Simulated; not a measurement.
Isolated molecules relaxed with PBE0-D4/def2-TZVP; ΔE leaves out vibrations. CCSD(T)/CBS is the MP2 limit (def2-TZVPP, def2-QZVPP) plus CCSD(T) − MP2 in def2-TZVPP, frozen cores. This one scheme is used for every species, atoms too. For atomizations the MP2-based limit and the directly extrapolated one differ by several kJ/mol either way, and by 10 to 25 for some Ge, Se and Sn compounds, so smaller differences from it don't rank the levels. No spin–orbit coupling; open shells (•) take unrestricted orbitals. Spin–orbit coupling would lower the free atoms: a little for Al, B, C, Cl, O.

Reaction (atomization): `ClB1[NH][AlH][CH2]O1` → Al• + B• + C• + Cl• + 4 H• + N• + O•

| species | CCSD(T)/CBS(def2) energy (Eh) |
| --- | --- |
| `ClB1[NH][AlH][CH2]O1` | -897.07700 |
| Al• | -241.93820 |
| B• | -24.60433 |
| C• | -37.79194 |
| Cl• | -459.70966 |
| H• | -0.50000 |
| N• | -54.53257 |
| O• | -75.00631 |

Q: Work out ΔE.

A: ΔE = 4 × (-0.50000) + (-241.93820) + (-24.60433) + (-37.79194) + (-459.70966) + (-54.53257) + (-75.00631) − (-897.07700) = 1.49399 Eh = +3922.5 kJ/mol.

Q: What do rigid-rotor, harmonic-oscillator terms from PBE0-D4/def2-TZVP frequencies (298.15 K, 1 bar) make of the CCSD(T)/CBS value? (Best estimate.)

A: the program gave: ΔZPE = -160.6 kJ/mol, ΔH = +3804.2 kJ/mol, ΔS = 1080 J/(mol·K), ΔG = +3482.1 kJ/mol. Open shells count their whole term as degenerate.

Largest T1 diagnostic among the species: 0.018.

At CCSD(T), def2-SVP lies −213.0 kJ/mol from the extrapolated value and def2-TZVPP −114.3 kJ/mol: correlation converges slowly with the basis, and small sets miss more of it in the bonded molecule than in its fragments. From BLYP to BHLYP (50 % exact exchange), in def2-TZVPP and without D4, ΔE moves by −105.7 kJ/mol: exact exchange takes away binding that semilocal exchange gives to molecules.

Wall times of runs on species here (10 atoms): PBE0-D4/def2-TZVPP single point, 3.3 s; CCSD(T)/def2-SVP single point, 5.5 s; MP2/def2-QZVPP single point, 21 s; PBE0-D4/def2-TZVP relaxation, 31 s; PBE0-D4/def2-TZVP vibrational analysis, 2.7 min; CCSD(T)/def2-TZVPP single point, 2.9 min. They ran on 4 threads of Arm Neoverse V2. The hosts were shared, so the times are rough. The program was a development build.
